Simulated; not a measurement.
The francium ion Fr5+, 82 electrons, occupied as [Hg] 6p2.

All-electron calculation, non-relativistic Kohn-Sham, TPSS, spin-polarised, spherical densities, point nucleus; open shells are filled with parallel spins first (spin-orbit coupling, left out, can overturn this in heavy ions); meta-GGA in the generalised Kohn-Sham scheme; relativity is left out, which matters for an element this heavy. Program: a radial shooting solver on a logarithmic mesh with Libxc functionals.

Energy parts (eV):
| part | energy |
|---|---|
| total | -611543.06 |
| kinetic | 611415.01 |
| electron-nucleus | -1448246.02 |
| Hartree | 236066.53 |
| exchange-correlation | -10778.59 |

Orbitals (lengths in bohr, moments of r in powers of bohr):
\begin{tabular}{lrrr}
orbital & occ. & eigenvalue (eV) & <r> \\ \hline
1s up & 1 & -89501.97 & 0.01738 \\
1s down & 1 & -89501.91 & 0.01738 \\
2s up & 1 & -15352.46 & 0.07293 \\
2s down & 1 & -15352.44 & 0.07293 \\
2p up & 3 & -14818.22 & 0.06156 \\
2p down & 3 & -14818.17 & 0.06156 \\
3s up & 1 & -3811.405 & 0.1824 \\
3s down & 1 & -3811.373 & 0.1824 \\
3p up & 3 & -3554.271 & 0.1733 \\
3p down & 3 & -3554.225 & 0.1733 \\
3d up & 5 & -3075.825 & 0.1506 \\
3d down & 5 & -3075.779 & 0.1506 \\
4s up & 1 & -950.6936 & 0.3937 \\
4s down & 1 & -950.6397 & 0.3937 \\
4p up & 3 & -834.6391 & 0.3947 \\
4p down & 3 & -834.5751 & 0.3946 \\
4d up & 5 & -619.8441 & 0.3943 \\
4d down & 5 & -619.7686 & 0.3943 \\
4f up & 7 & -325.7339 & 0.3896 \\
4f down & 7 & -325.6454 & 0.3896 \\
5s up & 1 & -230.2535 & 0.8392 \\
5s down & 1 & -230.0418 & 0.8392 \\
5p up & 3 & -188.0093 & 0.8838 \\
5p down & 3 & -187.7873 & 0.8832 \\
5d up & 5 & -116.0658 & 1.014 \\
5d down & 5 & -115.7080 & 1.010 \\
6s up & 1 & -70.1398 & 1.834 \\
6s down & 1 & -67.8117 & 1.829 \\
6p up & 2 & -58.0042 & 2.009 \\
6p down & 0 & -55.6653 & 2.018 \\
\end{tabular}

The highest occupied level is 6p up at -58.004 eV. The spin density at the nucleus is -1.313 e/bohr^3 (1s -0.081, 2s 0.049, 3s 0.081, 4s 0.079, 5s 0.261, 6s -1.702). The density falls to 0.001 e/bohr^3 at r = 3.47 bohr. Spin moment in Bohr magnetons: 2. For comparison, the ionisation energy in NIST's Atomic Spectra Database is 67 eV (theoretical). In exact Kohn-Sham theory the highest level is minus the ionisation energy, but local and semilocal functionals leave it too shallow, through self-interaction and a potential that decays too fast; potentials with the right tail come closer. The electron density at the nucleus is 4.745e+05 e/bohr^3. Virial ratio -V/T = 2.00021. Summed over all electrons, <r^2> = 41.11 bohr^2, which gives a Langevin (diamagnetic) susceptibility term of -32.6 x 10^-6 cm^3/mol.

Time and hardware: the calculation behind this took 0.22 s of wall time on one thread (processor not recorded).
